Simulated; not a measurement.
The mean radii <r> (bohr) of the occupied orbitals of an atom or ion are listed with their occupations. Method: non-relativistic Kohn-Sham, PBEsol, spin-polarised, spherical densities, point nucleus; computed with a radial shooting solver on a logarithmic mesh with Libxc functionals.

| orbital | occ. | <r> |
|---|---|---|
| 1s up | 1 | 0.01453 |
| 1s down | 1 | 0.01453 |
| 2s up | 1 | 0.06053 |
| 2s down | 1 | 0.06053 |
| 2p up | 3 | 0.05097 |
| 2p down | 3 | 0.05097 |
| 3s up | 1 | 0.1493 |
| 3s down | 1 | 0.1493 |
| 3p up | 3 | 0.1411 |
| 3p down | 3 | 0.1411 |
| 3d up | 5 | 0.1217 |
| 3d down | 5 | 0.1217 |
| 4s up | 1 | 0.3118 |
| 4s down | 1 | 0.3118 |
| 4p up | 3 | 0.3093 |
| 4p down | 3 | 0.3093 |
| 4d up | 5 | 0.3015 |
| 4d down | 5 | 0.3015 |
| 4f up | 7 | 0.2813 |
| 4f down | 7 | 0.2813 |
| 5s up | 1 | 0.6231 |
| 5s down | 1 | 0.6231 |
| 5p up | 3 | 0.6425 |
| 5p down | 3 | 0.6425 |
| 5d up | 5 | 0.6931 |
| 5d down | 5 | 0.6931 |
| 6s up | 1 | 1.387 |
| 6s down | 1 | 1.385 |
| 5f up | 7 | 0.8783 |
| 5f down | 7 | 0.8777 |
| 6p up | 3 | 1.534 |
| 6p down | 3 | 1.528 |
| 7s up | 1 | 3.149 |

Name the element and its charge. Open shells, if any, are filled with parallel spins first.

Answer. Z = 104, rutherfordium, charge +3: Rf3+ in [Rn] 5f14 7s1. The 1s radius gives Z: for a bare nucleus <r> = 1.5/Z, 0.01442 bohr for Z = 104, and screening makes it slightly larger (0.01453 here). The occupations add up to 101, and the charge is Z minus that.

Timing: the calculation behind this took 0.29 s (wall time) on one thread (processor not recorded).
